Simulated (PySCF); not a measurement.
**SMILES ClC=C=C=CC#C, C6H3Cl**

Molfile (atoms numbered from 1):
```
C6H3Cl
     RDKit          3D

 10  9  0  0  0  0  0  0  0  0999 V2000
    2.6592    1.7287   -0.0669 C   0  0  0  0  0  0  0  0  0  0  0  0
    1.9470    0.7540    0.0688 C   0  0  0  0  0  0  0  0  0  0  0  0
    1.1440   -0.4006    0.2352 C   0  0  0  0  0  0  0  0  0  0  0  0
   -0.1745   -0.4272    0.0497 C   0  0  0  0  0  0  0  0  0  0  0  0
   -1.4285   -0.4724   -0.1219 C   0  0  0  0  0  0  0  0  0  0  0  0
   -2.7362   -0.4882   -0.3086 C   0  0  0  0  0  0  0  0  0  0  0  0
   -3.7005   -1.9000   -0.1030 Cl  0  0  0  0  0  0  0  0  0  0  0  0
    3.2840    2.5942   -0.1885 H   0  0  0  0  0  0  0  0  0  0  0  0
    1.6473   -1.3294    0.5364 H   0  0  0  0  0  0  0  0  0  0  0  0
   -3.3014    0.3988   -0.6086 H   0  0  0  0  0  0  0  0  0  0  0  0
  1  2  3  0
  2  3  1  0
  3  4  2  0
  4  5  2  0
  5  6  2  0
  6  7  1  0
  1  8  1  0
  3  9  1  0
  6 10  1  0
M  END
```

Computed with quadratic response CAM-B3LYP/def2-TZVPD first hyperpolarisability, Taylor convention, gas phase (PySCF). Geometry: PBE0-D3(BJ)/def2-SVP.

(1) Give β for the processes computed.

(2) Which lowest excitations, dipole and polarisabilities go with it?

Results:

(1) In 10⁻³⁰ esu, Taylor convention; the vector part is βᵢ = ⅓ Σⱼ (βᵢⱼⱼ + βⱼᵢⱼ + βⱼⱼᵢ); β∥ is 3/5 of the vector part along the dipole, the dipole points from − to +:
| process | λ (nm) | β vector norm | β∥ | β HRS | depolarisation ratio |
| --- | --- | --- | --- | --- | --- |
| static β(0;0,0) | ∞ | 1.60 | -0.90 | 0.62 | 6.28 |
| second harmonic β(−2ω;ω,ω) | 1907 | 1.71 | -0.96 | 0.67 | 6.21 |
| Pockels β(−ω;ω,0) | 1907 | 1.63 | -0.92 | – | – |
| second harmonic β(−2ω;ω,ω) | 1064 | 2.00 | -1.12 | 0.78 | 5.83 |
| Pockels β(−ω;ω,0) | 1064 | 1.71 | -0.96 | – | – |

(2) S1 4.18 eV (f = 0.000); S2 4.30 eV (f = 0.781); S3 4.67 eV (f = 0.000); dipole 1.04 D; isotropic α 113.5 au static, 114.5 au at 1907 nm, 117.0 au at 1064 nm, 117.9 au at 953.5 nm, 130.9 au at 532 nm.

Run time: the PySCF run behind this (10 atoms in its input) took 40 s on one thread of Arm Neoverse V2, with a peak memory of 1.1 GiB. The host was shared with other jobs.
